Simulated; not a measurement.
Reactions of CH5BrFNSi, SMILES `CN[SiH](F)Br`.

Calculated with an electronic-structure code (gas phase, PBE0-D4/def2-TZVP geometries, no zero-point term in ΔE). CBS: MP2 limit from def2 TZ/QZ plus the TZ coupled-cluster correction, frozen cores. This one scheme is used for every species. def2 core potentials past Kr. For Br, Sn outer-core shells are correlated without core-valence functions, which leaves a few kJ/mol of doubt a bond. Scalar relativity is left out up to krypton. One conformer a species, not always the lowest. Close contacts that the SMILES don't draw, and that count in the energies: Br···B 2.66 Å in `B[SiH](F)Br`.

| reaction | CCSD/CBS(def2) (kcal/mol) | CCSD(T)/CBS(def2) (kcal/mol) |
| --- | --- | --- |
| `CN[SiH](F)Br` + `O=CO` → `O=CO[SiH](F)Br` + CH₃NH₂ | -3.5 | -3.4 |
| `CN[SiH](F)Br` + H₂ → `CN[SiH2]F` + HBr | 19.3 | 20.2 |
| `CN[SiH](F)Br` → `F[Si]Br` + CH₃NH₂ | 53.4 | 53.2 |
| `CN[SiH](F)Br` + BH₃ → `B[SiH](F)Br` + CH₃NH₂ | 24.4 | 23.3 |
| `CN[SiH](F)Br` + H–F → `F[SiH](F)Br` + CH₃NH₂ | -17.1 | -16.5 |
| `CN[SiH](F)Br` + `[OH][SnH2][OH]` → `C[O][SnH2][OH]` + `N[SiH](F)Br` | 6.3 | 6.6 |
| `CN[SiH](F)Br` + NH₃ → `N[SiH](F)Br` + CH₃NH₂ | 1.2 | 1.5 |
| `CN[SiH](F)Br` + NH₃ → `CN[SiH](N)F` + HBr | 7.3 | 7.7 |
| `CN[SiH](F)Br` → `N[SiH](Br)CF` | 43.6 | 43.3 |
| `CN[SiH](F)Br` + H₂O → `CN[SiH](O)Br` + H–F | 10.4 | 10.1 |

Largest T1 diagnostic: 0.016, for `O=CO`.

Wall times of runs on species here (2 to 12 atoms): PBE0-D4/def2-TZVP relaxation (20 runs), 0.15 s to 2.3 min each on 2 to 4 threads, plus one NVIDIA H100 GPU for 2 of the runs; PBE0-D4/def2-TZVP vibrational analysis (15 runs), 0.15 s to 3.2 min each on 2 to 4 threads. They ran on various AMD EPYC, Arm Neoverse and Intel Xeon processors (where recorded). Some hosts and some GPUs were shared, and the program was a development build.
